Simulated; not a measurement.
CH6BNSi. Total charge 0; spin multiplicity 1. The bonds changed during the relaxation, so this is another structure than the one it started from.

```xyz
10

B     0.755    0.613    0.151
C    -0.581    1.234   -0.145
N    -1.617    1.709   -0.375
Si    0.412   -1.387    0.112
H     1.524    0.901   -0.734
H     1.098    0.935    1.262
H    -2.587    1.802   -0.584
H    -0.096   -1.866   -1.208
H    -0.589   -1.827    1.130
H     1.681   -2.114    0.392
```

(1) List the harmonic frequencies (cm⁻¹, unscaled) at PBE0-D4/def2-TZVP. (An estimate is asked.)

(2) Is this a minimum?

(3) Give the ideal-gas thermochemistry at 298.15 K and 1 bar (rigid rotor, harmonic oscillator; point group Cs, symmetry number 1).

## Answers

(1) Computed: 88, 109, 208, 325, 383, 451, 467, 508, 654, 711, 808, 901, 901, 942, 945, 953, 1113, 2179, 2187, 2208, 2211, 2495, 2559, 3831.

(2) Yes, all 24 modes are real.

(3) Zero-point energy 168.3 kJ/mol; H(298) − E = 188.9 kJ/mol; entropy 331.7 J/(mol·K), of which translation 162.0, rotation 106.6, vibration 63.1; G(298) − E = 90.0 kJ/mol. Modes under 100 cm⁻¹ are hindered rotations or soft bends, so the harmonic entropy is rough.

Wall times of runs on this molecule (10 atoms): PBE0-D4/def2-TZVP vibrational analysis, 1.8 min; PBE0-D4/def2-TZVP relaxation, 2.7 min. They ran on 2 threads of Arm Neoverse V2. The hosts were shared with other jobs. The program was a development build.
